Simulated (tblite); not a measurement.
Input of a run (GFN2-xTB geometry optimisation, gas phase (tblite 0.8.0)), started from a force field or distance geometry:
```
{"job": {"kind": "relax", "xc": "GFN2-xTB", "basis": "xTB"}, "charge": 0, "multiplicity": 1}
C      2.094600    -0.334100     0.528500
C      1.149600    -0.482900    -0.666000
N     -0.089600     0.177900    -0.355700
Si    -0.242000     1.901100    -0.819700
C     -1.875500     2.501700    -0.338600
N     -2.943700     2.878900    -0.043900
C     -1.201600    -0.435600     0.257900
C     -1.216100    -1.860700     0.697500
O     -2.263900     0.221700     0.487700
H      1.638500     0.230800     1.377100
H      3.003500     0.194300     0.196600
H      2.327900    -1.341800     0.893600
H      1.558200     0.031500    -1.537700
H      1.008000    -1.565500    -0.819200
H      0.831500     2.649600    -0.101100
H     -0.037100     2.078200    -2.243500
H     -0.537200    -2.509900     0.126900
H     -0.981200    -1.999500     1.772000
H     -2.233800    -2.326300     0.580300
```

Output (eV, eV/Å):
```
step      E/eV     max force
  0    -745.85213    4.271
  1    -745.70107   12.691
  2    -746.11173    3.560
  3    -746.12902    3.535
  4    -746.25946    0.851
  5    -746.28743    0.514
  6    -746.31049    0.689
  7    -746.34046    0.442
  8    -746.35281    0.308
  9    -746.37026    0.327
 10    -746.37957    0.347
 11    -746.38641    0.217
 12    -746.39184    0.191
 13    -746.39881    0.294
 14    -746.40597    0.321
 15    -746.41179    0.187
 16    -746.41584    0.118
 17    -746.41919    0.148
 18    -746.42218    0.179
 19    -746.42477    0.132
 20    -746.42695    0.096
 21    -746.42874    0.106
 22    -746.43018    0.091
 23    -746.43142    0.090
 24    -746.43262    0.075
 25    -746.43392    0.082
 26    -746.43536    0.111
 27    -746.43694    0.109
 28    -746.43857    0.114
 29    -746.44015    0.087
 30    -746.44151    0.092
 31    -746.44259    0.082
 32    -746.44348    0.069
 33    -746.44435    0.075
 34    -746.44525    0.076
 35    -746.44623    0.101
 36    -746.44736    0.104
 37    -746.44886    0.098
 38    -746.45090    0.117
 39    -746.45345    0.136
 40    -746.45625    0.119
 41    -746.45913    0.123
 42    -746.46218    0.148
 43    -746.46564    0.147
 44    -746.46856    0.138
 45    -746.46507    0.441
 46    -746.47205    0.114
 47    -746.47321    0.094
 48    -746.47617    0.089
 49    -746.47872    0.125
 50    -746.48185    0.120
 51    -746.48397    0.115
 52    -746.48571    0.120
 53    -746.48742    0.130
 54    -746.48966    0.130
 55    -746.49181    0.114
 56    -746.49335    0.146
 57    -746.49477    0.106
 58    -746.49608    0.078
 59    -746.49703    0.068
 60    -746.49780    0.058
 61    -746.49832    0.057
 62    -746.49878    0.059
 63    -746.49931    0.063
 64    -746.49977    0.048
 65    -746.50007    0.031
 66    -746.50028    0.030
 67    -746.50055    0.037
 68    -746.50096    0.049
 69    -746.50156    0.065
 70    -746.50229    0.076
 71    -746.50304    0.077
 72    -746.50375    0.070
 73    -746.50446    0.057
 74    -746.50520    0.069
 75    -746.50596    0.075
 76    -746.50681    0.073
 77    -746.50810    0.087
 78    -746.50955    0.094
 79    -746.51106    0.094
 80    -746.51274    0.103
 81    -746.51466    0.115
 82    -746.51498    0.224
 83    -746.51816    0.108
 84    -746.51970    0.089
 85    -746.52224    0.208
 86    -746.52384    0.109
 87    -746.52559    0.102
 88    -746.52669    0.332
 89    -746.53114    0.158
 90    -746.53285    0.095
 91    -746.53318    0.275
 92    -746.53605    0.097
 93    -746.53777    0.085
 94    -746.54482    0.124
 95    -746.54595    0.120
 96    -746.54865    0.132
 97    -746.55146    0.127
 98    -746.55376    0.136
 99    -746.55541    0.139
100    -746.55717    0.140
101    -746.55901    0.116
102    -746.56041    0.085
103    -746.56152    0.100
104    -746.56295    0.196
105    -746.56357    0.302
106    -746.56441    0.082
107    -746.56517    0.127
108    -746.56571    0.119
109    -746.56642    0.090
110    -746.56748    0.072
111    -746.56877    0.157
112    -746.57027    0.182
113    -746.57177    0.132
114    -746.57281    0.079
115    -746.57353    0.068
116    -746.57415    0.091
117    -746.57514    0.071
118    -746.57579    0.090
119    -746.57654    0.056
120    -746.57704    0.045
121    -746.57747    0.045
122    -746.57784    0.038
123    -746.57809    0.036
124    -746.57826    0.032
125    -746.57842    0.031
126    -746.57862    0.032
127    -746.57888    0.042
128    -746.57923    0.049
129    -746.57972    0.057
130    -746.58038    0.063
131    -746.58129    0.086
132    -746.58253    0.102
133    -746.58428    0.142
134    -746.58666    0.138
135    -746.58927    0.288
136    -746.59218    0.263
137    -746.59169    0.593
138    -746.59730    0.177
139    -746.59940    0.223
140    -746.60377    0.227
141    -746.60284    0.845
142    -746.61202    0.354
143    -746.61600    0.246
144    -746.62402    0.207
145    -746.62778    0.680
146    -746.63342    0.567
147    -746.63890    0.206
148    -746.64529    0.249
149    -746.65133    0.369
150    -746.65785    0.478
151    -746.66214    0.185
152    -746.66666    0.219
153    -746.66984    0.166
154    -746.67364    0.161
155    -746.67812    0.163
156    -746.68682    0.203
157    -746.69122    0.198
158    -746.69561    0.209
159    -746.69912    0.390
160    -746.70321    0.286
161    -746.70815    0.207
162    -746.71330    0.238
163    -746.72161    0.253
164    -746.72790    0.781
165    -746.73691    0.260
166    -746.73656    0.283
167    -746.74208    0.242
168    -746.74448    0.394
169    -746.74779    0.331
170    -746.75503    0.486
171    -746.75908    0.252
172    -746.76330    0.260
173    -746.76604    0.128
174    -746.76717    0.266
175    -746.76870    0.098
176    -746.77028    0.143
177    -746.77203    0.122
178    -746.77458    0.124
179    -746.77793    0.172
180    -746.78185    0.193
181    -746.78588    0.163
182    -746.78943    0.146
183    -746.79194    0.092
184    -746.79282    0.303
185    -746.79341    0.242
186    -746.79408    0.048
187    -746.79439    0.055
188    -746.79506    0.159
189    -746.79568    0.104
190    -746.79626    0.067
191    -746.79696    0.059
192    -746.79781    0.078
193    -746.79888    0.080
194    -746.79996    0.098
195    -746.80090    0.076
196    -746.80195    0.109
197    -746.80319    0.130
198    -746.80483    0.134
199    -746.80650    0.126
200    -746.80899    0.103
201    -746.81189    0.099
202    -746.81523    0.104
203    -746.81811    0.108
204    -746.82019    0.117
205    -746.82091    0.068
206    -746.81851    0.278
207    -746.82155    0.030
208    -746.82172    0.033
209    -746.82213    0.063
210    -746.82227    0.044
211    -746.82245    0.046
212    -746.82260    0.055
213    -746.82276    0.025
214    -746.82287    0.026
215    -746.82296    0.026
216    -746.82303    0.018
217    -746.82312    0.022
218    -746.82321    0.021
219    -746.82331    0.024
220    -746.82340    0.026
221    -746.82352    0.030
222    -746.82371    0.035
223    -746.82397    0.052
224    -746.82426    0.050
225    -746.82458    0.043
226    -746.82489    0.039
227    -746.82513    0.041
228    -746.82529    0.027
229    -746.82538    0.019
230    -746.82543    0.017
231    -746.82547    0.014
232    -746.82550    0.014
233    -746.82552    0.012
234    -746.82555    0.013
235    -746.82560    0.028
236    -746.82565    0.043
237    -746.82572    0.050
238    -746.82578    0.042
239    -746.82582    0.027
240    -746.82585    0.014
241    -746.82587    0.010
242    -746.82589    0.009
```

**Question.** Summarise the run.

**Answer.** The energy falls by 22.5 kcal/mol over 242 L-BFGS steps, the largest force on an atom goes from 4.27 to 0.009 eV/Å, and the atoms move by 0.922 Å rms after alignment. The bond that changes most is N3–C7 (amide nitrogen to amide carbonyl carbon), which shortens by 0.074 Å. Bonds longer at the end by more than 0.005 Å: 2 of 18; shorter: 12. Among the angles that change most is Si4–N3–C7, from 117.7° to 105.2°. Among the dihedrals that turn most is C2–N3–Si4–C5, from 180° to -108°. The energy rose by more than 1e-5 eV at steps 1, 45, 137, 141, 166 and 206.

**Question.** What are the final bond lengths?

**Answer.** C1–C2 1.527 Å, C2–N3 1.440 Å, N3–Si4 1.774 Å, Si4–C5 1.864 Å, C5≡N6 1.145 Å, N3–C7 1.336 Å, C7–C8 1.498 Å, C7=O9 1.231 Å, C1–H10 1.088 Å, C1–H11 1.087 Å, C1–H12 1.088 Å, C2–H13 1.093 Å, C2–H14 1.093 Å, Si4–H15 1.473 Å, Si4–H16 1.451 Å, C8–H17 1.089 Å, C8–H18 1.088 Å, C8–H19 1.087 Å. Numbering counts from 1 in the input's order; the species is `C([SiH2]N(CC)C(=O)C)#N`.

Its GFN2-xTB frequencies are all real (lowest 53 cm⁻¹). One conformer, not necessarily the lowest.

The numbers are calculated, not measured.

Wall-clock times with 19 atoms in the input: GFN2-xTB harmonic vibrations run, 1.3 s; GFN2-xTB geometry optimisation, 3.4 s. They ran on one thread of Arm Neoverse N1. The times give a sense of scale, and aren't a controlled comparison. The hosts were shared with other jobs.
